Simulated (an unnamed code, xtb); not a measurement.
C2H6FIn: 3 structures ranked

3 gas-phase structures of C2H6FIn, found in a search over its isomers (lower ones may exist). Each was relaxed with GFN2-xTB:

A. `[CH3][In]([CH3])[F]`, a singlet
B. `[CH3][InH][CH2]F`, a singlet
C. `C[CH2][InH][F]`, a singlet

Question: Estimate their order in r2SCAN-D4/def2-SVP energy at these geometries, lowest first.

Answer: Calculated order at r2SCAN-D4/def2-SVP: A (0.0), C (7.3), B (46.9) kcal/mol.

Energies above the lowest of each column, in kcal/mol; the last columns are at PBE0-D3(BJ)/def2-SVP geometries and were run for some of them only (a dash: not run or not comparable):

```
structure  GFN2-xTB  HF/STO-3G  r2SCAN-D4/def2-SVP  PBE0-D3(BJ)/def2-SVP  CCSD(T)/def2-SVP + ΔMP2/def2-TZVPP
        A       1.7        0.0                 0.0                   0.0                                 0.0
        C       0.0        7.4                 7.3                   8.2                                11.7
        B      47.7       18.1                46.9                     –                                   –
```

CCSD(T)/def2-SVP + ΔMP2/def2-TZVPP puts A lowest of those it was run on; GFN2-xTB picks C. Some further structures that were screened fall inside this span and aren't listed. Flexible structures stand in one conformer each, not always the lowest. Frequencies (PBE0-D3(BJ)/def2-SVP) were run for A, C alone. The ΔMP2 step shifts differences by up to 3.6 kcal/mol, which makes them less sure. Atoms past krypton carry core potentials in the def2 sets, without spin–orbit terms. ΔMP2 is the change of the MP2 energy from the smaller to the larger basis.

Programs: unnamed code, xtb 6.7.1.

Wall-clock times with 10 atoms in the input: unnamed code (14 runs), 0.38 s to 1.9 min each. They ran on 2 threads of Arm Neoverse V1. The times give a sense of scale. The hosts were shared, so the times are rough. The unnamed code was a development build.
